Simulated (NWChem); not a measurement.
|  | SMILES | formula | geometry optimised at |
|---|---|---|---|
| A | [Bi]([SiH3])([Cl])[Cl] | SiBiH3Cl2 | PBE0/def2-SVP |
| B | COB(Cl)I | CH3BClIO | PBE0/def2-SVP |
| C | [SnH]([Cl])([Cl])[Cl] | SnHCl3 | PBE0/def2-SVP |
| D | [OH][AlH][AsH2] | AlAsH4O | PBE0/def2-SVP |

Q: Rank by dipole moment, lowest first, as NWChem gives it at LDA (Slater exchange, PW92)/def2-SVP; def2 core potentials past Kr. Flexible species stand in one conformer each, which need not be the lowest.

A: D (1.64 D), C (2.02 D), B (2.41 D), A (3.28 D)
